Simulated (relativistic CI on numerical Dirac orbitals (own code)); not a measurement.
# Energy levels of Rf LVIII

These numbers are calculated, not measured: Dirac-Coulomb-Breit CI, KLI orbitals optimised for each configuration, model QED, unscaled Slater integrals (own radial code, finite nucleus).

Configurations in the expansion (outside the closed core [Ar] 3d10): 4s2 4p6 4d10 4f, 4s2 4p6 4d9 4f2, 4s2 4p5 4d10 4f2, 4s2 4p6 4d10 5s, 4s2 4p6 4d10 5p, 4s 4p6 4d10 4f2, 4s2 4p6 4d9 4f 5s, 4s2 4p6 4d10 5d, 4s2 4p6 4d9 4f 5p, 4s2 4p6 4d10 5f, 4s2 4p6 4d10 5g, 4s2 4p5 4d10 4f 5s, 4s2 4p6 4d10 6s, 4s2 4p6 4d9 4f 5f, 4s2 4p6 4d10 6p, 4s2 4p6 4d10 6d, 4s2 4p6 4d10 6f, 4s 4p6 4d10 5s2, 4s2 4p6 4d10 7s, 4s2 4p6 4d10 7p, 4s 4p6 4d10 4f 5p, 4s 4p6 4d10 5s 5d, 4s2 4p6 4d10 8s, 4p6 4d10 4f3, 4p6 4d9 4f4, 4p5 4d10 4f4, 4p6 4d9 4f3 5s. Double excitations out of closed p, d and f shells are left out; levels of such configurations are missing from the list, as are those of other unlisted configurations, and high levels can miss mixing partners. These lack a partner that the ground configuration has and come out too high: 4s2 4p6 4d9 4f 5p, 4s2 4p5 4d10 4f 5s, 4s2 4p6 4d9 4f 5f.

The lowest level is 4s2 4p6 4d10 4f 2F°_5/2, with 100 % of that term; Hund's rules for 4s2 4p6 4d10 4f give 2F° with J = 5/2, in agreement.

```tsv
No.	Configuration	Term	J	E (10³ cm⁻¹)	%	Next component (%)	Landé g
1	4s2 4p6 4d10 4f	2F°	5/2	0.0	100		0.847
2	4s2 4p6 4d10 4f	2F°	7/2	250.6	100		1.134
3	4s2 4p6 4d9 4f2	4F	5/2	2773.2	35	31 4G	0.893
4	4s2 4p6 4d9 4f2	4F	3/2	2775.5	85	12 2D	0.467
5	4s2 4p6 4d9 4f2	4G	7/2	2807.0	34	23 2F	0.974
6	4s2 4p6 4d9 4f2	2K	13/2	2823.8	45	31 4K	0.972
7	4s2 4p6 4d9 4f2	4H	9/2	2843.5	31	24 2G	0.973
8	4s2 4p6 4d9 4f2	2D	5/2	2856.8	24	23 4F	1.010
9	4s2 4p6 4d9 4f2	4I	11/2	2860.5	31	28 2I	0.966
10	4s2 4p6 4d9 4f2	4D	3/2	2892.4	34	18 4F	1.103
11	4s2 4p6 4d9 4f2	4G	7/2	2894.6	31	24 2F	1.009
12	4s2 4p6 4d9 4f2	4P	1/2	2917.1	54	21 4D	1.786
13	4s2 4p6 4d9 4f2	2H	9/2	2925.6	30	25 2G	0.997
14	4s2 4p6 4d9 4f2	4F	7/2	3010.8	41	24 4D	1.172
15	4s2 4p6 4d9 4f2	2D	5/2	3031.0	29	21 4D	1.183
16	4s2 4p6 4d9 4f2	4K	15/2	3042.7	70	25 2K	1.081
17	4s2 4p6 4d9 4f2	4F	9/2	3042.8	42	38 4G	1.198
18	4s2 4p6 4d9 4f2	4F	5/2	3048.9	45	35 2F	0.968
19	4s2 4p6 4d9 4f2	4H	11/2	3065.1	51	31 4G	1.148
20	4s2 4p6 4d9 4f2	2G	7/2	3070.1	38	33 4D	1.098
21	4s2 4p6 4d9 4f2	4H	13/2	3077.6	38	33 2I	1.120
22	4s2 4p6 4d9 4f2	2H	9/2	3095.0	46	31 2G	0.997
23	4s2 4p6 4d9 4f2	2L	17/2	3098.5	71	29 4K	1.084
24	4s2 4p6 4d9 4f2	4D	5/2	3099.2	33	31 2F	1.145
25	4s2 4p6 4d9 4f2	4I	13/2	3104.4	41	27 2K	1.055
26	4s2 4p6 4d9 4f2	2H	11/2	3109.9	35	26 2I	1.056
27	4s2 4p6 4d9 4f2	2D	3/2	3110.5	57	17 2P	0.932
28	4s2 4p6 4d9 4f2	4G	9/2	3110.7	52	21 2H	1.109
29	4s2 4p6 4d9 4f2	2G	7/2	3113.2	27	26 2F	1.090
30	4s2 4p6 4d9 4f2	4D	1/2	3123.7	45	42 2P	0.613
31	4s2 4p6 4d9 4f2	4P	3/2	3152.1	43	32 2D	1.216
32	4s2 4p6 4d9 4f2	4H	11/2	3155.3	57	19 2H	1.104
33	4s2 4p6 4d9 4f2	4D	7/2	3173.2	33	29 2G	1.116
34	4s2 4p6 4d9 4f2	2H	9/2	3174.9	43	36 2G	1.037
35	4s2 4p6 4d9 4f2	2D	5/2	3202.5	35	19 2F	1.162
36	4s2 4p6 4d9 4f2	2K	15/2	3204.4	57	32 4I	1.085
37	4s2 4p6 4d9 4f2	4F	9/2	3213.7	41	30 2G	1.135
38	4s2 4p6 4d9 4f2	2I	13/2	3219.6	56	25 4H	1.079
39	4s2 4p6 4d9 4f2	2H	11/2	3227.2	51	33 2I	1.045
40	4s2 4p6 4d9 4f2	4F	7/2	3235.5	52	31 2F	1.194
41	4s2 4p6 4d9 4f2	2P	1/2	3242.0	44	30 4P	1.475
42	4s2 4p6 4d9 4f2	2P	3/2	3246.5	32	24 4D	1.231
43	4s2 4p6 4d9 4f2	2F	5/2	3256.6	39	38 4P	1.196
44	4s2 4p6 4d9 4f2	4G	5/2	3267.0	39	24 2D	0.867
45	4s2 4p6 4d9 4f2	4K	17/2	3292.9	71	29 2L	1.133
46	4s2 4p6 4d9 4f2	2F	7/2	3316.9	56	14 2G	1.127
47	4s2 4p6 4d9 4f2	4H	13/2	3332.8	54	41 2I	1.143
48	4s2 4p6 4d9 4f2	2D	3/2	3338.4	34	27 4F	0.884
49	4s2 4p6 4d9 4f2	2H	11/2	3341.3	49	38 4G	1.132
50	4s2 4p6 4d9 4f2	2G	7/2	3342.2	51	32 4H	0.854
51	4s2 4p6 4d9 4f2	2G	9/2	3362.0	52	30 4F	1.140
52	4s2 4p6 4d9 4f2	4I	15/2	3368.8	48	43 2K	1.112
53	4s2 4p6 4d9 4f2	2H	11/2	3378.0	46	33 4G	1.110
54	4s2 4p6 4d9 4f2	2P	3/2	3381.1	44	33 2D	1.121
55	4s2 4p6 4d9 4f2	2D	5/2	3387.4	46	25 2F	1.168
56	4s2 4p6 4d9 4f2	4H	13/2	3447.0	45	43 2I	1.119
57	4s2 4p6 4d9 4f2	2F	7/2	3460.4	50	21 4D	1.147
58	4s2 4p6 4d9 4f2	2G	9/2	3464.7	44	40 4F	1.163
59	4s2 4p6 4d9 4f2	2P	1/2	3494.7	55	25 2S	1.089
60	4s2 4p6 4d9 4f2	2P	3/2	3507.4	41	34 2D	1.181
61	4s2 4p6 4d9 4f2	2H	9/2	3512.0	33	31 4F	1.090
62	4s2 4p6 4d9 4f2	4F	7/2	3543.2	25	21 2G	1.116
63	4s2 4p6 4d9 4f2	4P	5/2	3570.1	30	25 2D	1.215
64	4s2 4p6 4d9 4f2	2D	5/2	3594.3	65	12 4D	1.187
65	4s2 4p6 4d9 4f2	4K	11/2	3620.2	64	30 2I	0.822
66	4s2 4p6 4d9 4f2	2F	5/2	3667.1	49	31 4G	0.825
67	4s2 4p6 4d9 4f2	4I	9/2	3684.2	47	42 2H	0.836
68	4s2 4p6 4d9 4f2	4H	7/2	3721.0	51	42 2G	0.783
69	4s2 4p6 4d9 4f2	2P	1/2	3736.5	58	23 4D	0.804
70	4s2 4p6 4d9 4f2	2F	7/2	3859.0	26	20 4G	1.034
```

Energies count from the lowest computed level; ° marks odd parity.

The mean weight of the leading LS term, summed over parents, in these 70 levels is 46 %, and that of the leading jj configuration (from the same eigenvectors) 95 %, so jj coupling describes them better and the LS labels are nominal.

At this charge energies of transitions that change n are usually good to better than 1 %, and those within a shell (Δn = 0) to a few per cent.

LS names give the leading component of a level, which can be under half, so a name can repeat, a term be missing and a line seem to break the LS rules.

Run time: the run behind this needed 6.1 s of wall time on one thread of Arm Neoverse N1. The host was shared with other jobs.
